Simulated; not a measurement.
Task: Neutral protactinium: order these configurations by energy. Calculated with a radial shooting solver on a logarithmic mesh with Libxc functionals: Dirac Kohn-Sham, PBE, spin-unpolarised, spherical densities, finite nucleus; Fermi nuclear charge, rms radius of each element as measured or else 0.836 A^(1/3) + 0.57 fm. Sub-shells are occupied by j as written (lower j first in brackets). [Rn] 5f(5/2: 1, 7/2: 0) 6d(3/2: 1, 5/2: 0) 7s2 7p(1/2: 1, 3/2: 0); [Rn] 5f(5/2: 1, 7/2: 0) 6d(3/2: 2, 5/2: 0) 7s2; [Rn] 5f(5/2: 2, 7/2: 0) 6d(3/2: 1, 5/2: 0) 7s2; [Rn] 5f(5/2: 2, 7/2: 0) 7s2 7p(1/2: 1, 3/2: 0); [Rn] 5f(5/2: 3, 7/2: 0) 7s2.

Result: From the lowest, in eV above it: [Rn] 5f(5/2: 2, 7/2: 0) 6d(3/2: 1, 5/2: 0) 7s2 0.000; [Rn] 5f(5/2: 1, 7/2: 0) 6d(3/2: 2, 5/2: 0) 7s2 0.797; [Rn] 5f(5/2: 3, 7/2: 0) 7s2 0.965; [Rn] 5f(5/2: 2, 7/2: 0) 7s2 7p(1/2: 1, 3/2: 0) 1.327; [Rn] 5f(5/2: 1, 7/2: 0) 6d(3/2: 1, 5/2: 0) 7s2 7p(1/2: 1, 3/2: 0) 2.816.

Cost: 5 timed runs behind this took 0.26 to 4.8 s of wall time each (median 0.32 s), on one thread (processor not recorded).
